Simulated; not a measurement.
Correlation energies of `OC1(O)CB1F` by basis set

Z-matrix (Å, degrees):
```
C
O 1 1.385
C 1 1.574 2 116.0
O 1 1.385 2 116.0 3 -141.3
B 1 1.529 2 118.7 3 67.2
H 2 0.965 1 109.0 3 62.3
H 3 1.088 1 116.4 2 -1.3
H 3 1.088 1 116.3 2 -140.2
H 4 0.965 1 109.0 2 78.9
F 5 1.304 1 150.6 2 75.5
```

The species carries charge 0 and has multiplicity 1. All single points use the PBE0-D4/def2-TZVP geometry. It is one conformer, not always the lowest. Frozen core, restricted reference, the Gaussian-basis code of the program. CBS rows extrapolate triple and quadruple zeta; past MP2 they add the triple-zeta difference.

```
     basis     HF (Eh)  MP2 corr.
  def2-SVP  -351.62109   -0.89727
def2-TZVPP  -352.04604   -1.14150
def2-QZVPP  -352.06192   -1.23223
```

Problem. Estimate the CCSD correlation energy and the (T) correction in each basis where they were run (hartree).

Solution. 
```tsv
basis	CCSD corr.	(T)
def2-SVP	-0.93091	-0.02457
def2-TZVPP	-1.16201	-0.04447
CBS(def2)	-1.31995	as TZ
```

Wall-clock times of runs on this molecule (10 atoms): PBE0-D4/def2-SVP single point, 0.75 s; PBE0-D4/def2-TZVP vibrational analysis, 1.8 min. They ran on 4 threads (processor not recorded). The program was a development build.
